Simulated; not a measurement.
Species: Rg. Configuration: [Rn] 5f14 6d9 7s2 (a chosen configuration; the ground configuration is not known). Method: scalar-relativistic Kohn-Sham, SCAN, spin-polarised, spherical densities, finite nucleus; open shells are filled with parallel spins first (spin-orbit coupling, left out, can overturn this in heavy ions); meta-GGA in the generalised Kohn-Sham scheme; Fermi nuclear charge, rms radius 6.05 fm (estimated from 0.836 A^(1/3) + 0.57 fm); computed with a radial shooting solver on a logarithmic mesh with Libxc functionals.

Local quantities along the radius. ELF = 1/(1 + alpha^2) is the electron localisation function; alpha = (tau - tau_W)/tau_unif compares the Pauli kinetic energy density with that of the uniform gas (summed over spins); r v_xc is r times the local exchange-correlation potential of spin up (hartree bohr, multiplicative part alone). tau is taken from the large components.

r (bohr)	ELF	alpha	r v_xc
0.0007172	1.000	0.01392	-0.1995
0.0009797	1.000	0.01772	-0.2340
0.001338	0.999	0.02355	-0.2763
0.001829	0.999	0.03307	-0.3262
0.002498	0.998	0.04987	-0.3833
0.003413	0.993	0.08238	-0.4468
0.004662	0.977	0.1522	-0.5182
0.00637	0.909	0.3165	-0.6195
0.008702	0.671	0.6995	-0.5739
0.01189	0.377	1.286	-0.7329
0.01624	0.374	1.293	-0.6153
0.02219	0.625	0.7750	-1.031
0.03031	0.756	0.5688	-1.081
0.04141	0.590	0.8339	-0.5090
0.05657	0.347	1.371	-1.080
0.07729	0.580	0.8504	-1.505
0.1056	0.669	0.7034	-1.583
0.1442	0.348	1.367	-1.426
0.1971	0.586	0.8402	-1.871
0.2692	0.658	0.7210	-1.827
0.3649	0.292	1.557	-1.452
0.4985	0.615	0.7916	-1.912
0.681	0.556	0.8927	-1.256
0.9303	0.443	1.122	-1.335
1.271	0.537	0.9281	-1.373
1.736	0.496	1.007	-1.178
2.372	0.452	1.100	-1.033
3.241	0.339	1.395	-0.9236
4.427	0.102	2.962	-0.3740
6.048	0.007	11.89	-0.2107
8.263	0.000	104.5	-0.06208

On this mesh the ELF has minima near r = 0.014, 0.057, 0.14, 0.36, 0.93 bohr, which separate the shells, and maxima near 0.030 (0.76), 0.090 (0.69), 0.23 (0.70), 0.58 (0.65), 1.3 (0.54).

Run time: the run behind this took 0.44 s on one thread of Arm Neoverse N1. The host was shared with other jobs, which can slow a run.
